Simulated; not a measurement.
Reactions of CH₆AlBTe (`CB[Te][AlH2]`).

Program: an electronic-structure code. Geometries: PBE0-D4/def2-TZVP. ΔE: electronic, gas phase. CCSD(T)/CBS adds triple-zeta CCSD(T) − MP2 to the extrapolated MP2 energy (def2 sets, frozen cores). This one scheme is used for every species. DFT in def2-TZVPP. B3LYP here is the variant with VWN-RPA as its local correlation; programs differ in this. Elements past krypton have def2 core potentials. For Ge, Te outer-core shells are correlated without core-valence functions, which leaves a few kJ/mol of doubt a bond. Scalar relativity is left out up to krypton. Each species was taken in one conformer, which may not be the lowest. Close contacts that the SMILES don't draw, and that count in the energies: H···Al 1.95 Å in `CB[NH][AlH2]`.

```csv
reaction,CCSD/CBS(def2) (kcal/mol),ωB97X-V (kcal/mol),PBE0-D4 (kcal/mol),B3LYP-D4 (kcal/mol),CCSD(T)/CBS(def2) (kcal/mol)
`CB[Te][AlH2]` + `BC1(C)CC1` → `CB[Te]C` + `B[C]1([AlH2])CC1`,24.8,25.1,26.0,24.0,24.0
`CB[Te][AlH2]` + `C[Si](O)(F)Cl` → `C[Si](F)(Cl)[O][AlH2]` + `CB[TeH]`,-14.2,-14.3,-10.9,-15.2,-13.5
`CB[Te][AlH2]` + `CC` → `[CH3][AlH2]` + `CB[Te]C`,24.1,24.0,25.3,23.4,23.5
`CB[Te][AlH2]` + `CBN` → `CB[NH][AlH2]` + `CB[TeH]`,8.0,7.1,8.4,7.9,7.6
`CB[Te][AlH2]` + `[CH3][Ge]([CH3])([F])[F]` → `[CH3][Ge]([F])([F])[AlH2]` + `CB[Te]C`,30.8,30.0,30.0,28.0,30.4
`CB[Te][AlH2]` + `C[SiH](O)F` → `C[SiH](F)[O][AlH2]` + `CB[TeH]`,-14.3,-14.5,-11.1,-15.4,-13.6
`CB[Te][AlH2]` + `BC1CC1` → `B[C]1([AlH2])CC1` + `CB[TeH]`,26.2,25.4,26.7,25.5,25.7
```

Largest T1 diagnostic: 0.013, for `CB[TeH]`.

Wall times of runs on species here (7 to 14 atoms): PBE0-D4/def2-TZVPP single point (16 runs), 0.65 to 6 s each; wB97X-V/def2-TZVPP single point (16 runs), 2.4 to 13 s each; PBE0-D4/def2-TZVP relaxation (16 runs), 2.7 s to 4.5 min each; CCSD(T)/def2-TZVPP single point (16 runs), 6 s to 7 min each. They ran on 2 to 4 threads of various Arm Neoverse and Intel Xeon processors (where recorded). Some hosts were shared with other jobs. The program was a development build.
